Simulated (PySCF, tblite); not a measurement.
Isomers of C5H13FSi3, one GFN2-xTB conformer each. Single-point energies are computed at PBE0/pcSseg-1 (PySCF, gas phase, no added dispersion term), electronic only.

**Question.** Rank them by PBE0/pcSseg-1 energy, lowest first (kcal/mol).
A. `[CH3:1][SiH2:2][C:3]1=[CH:4][CH2:5][SiH2:6][C@H:7]1[SiH2:8][F:9]` with C1–Si2–C3–C4 6°, Si6–C7–Si8–F9 -55°, C3–C4–C5–Si6 11°, C4–C5–Si6–C7 -15°, C5–Si6–C7–Si8 -106°, Si2–C3–C7–Si6 167°
B. `[CH:1]#[C:2][C@H:3]([CH3:4])[CH2:5][SiH2:6][SiH2:7][SiH2:8][F:9]` with C2–C3–C5–Si6 -63°, C3–C5–Si6–Si7 -174°, C5–Si6–Si7–Si8 56°, Si6–Si7–Si8–F9 -43°

**Answer.** A (0.0), B (49.5).

As drawn, the lower has a C=C bond outside aromatic rings, which the higher lacks; the higher has a C≡C bond and an Si–Si bond, which the lower lacks. GFN2-xTB itself gives, in the same order: 0.0, 35.9. Both levels put the same isomer lowest.

**Question.** Which frontier levels, dipoles and rotational constants go with these structures?

**Answer.** 
| SMILES | HOMO (eV, PBE0/pcSseg-1) | LUMO (eV) | dipole (D) | A, B, C (MHz) |
| --- | --- | --- | --- | --- |
| C[SiH2]C1=CC[SiH2][C@H]1[SiH2]F | -7.10 | -0.37 | 2.47 | 1307, 675.9, 485.3 |
| C#C[C@H](C)C[SiH2][SiH2][SiH2]F | -7.77 | -0.97 | 0.74 | 1679, 422.0, 351.0 |

**Question.** What happens when harmonic zero-point energies from GFN2-xTB frequencies are added?

**Answer.** 
```tsv
SMILES	ZPE (kcal/mol)	electronic (kcal/mol)	with ZPE (kcal/mol)
C[SiH2]C1=CC[SiH2][C@H]1[SiH2]F	97.1	0.0	0.0
C#C[C@H](C)C[SiH2][SiH2][SiH2]F	96.0	49.5	48.4
```

The zero-point energies span 1.1 kcal/mol. The order is unchanged.

Wall times with 22 atoms in the input: PBE0/pcSseg-1 NMR shielding in PySCF (2 runs), 68 to 70 s each. They ran on one thread of Arm Neoverse V1 or Arm Neoverse V2. The times give a sense of scale. The hosts were shared with other jobs.
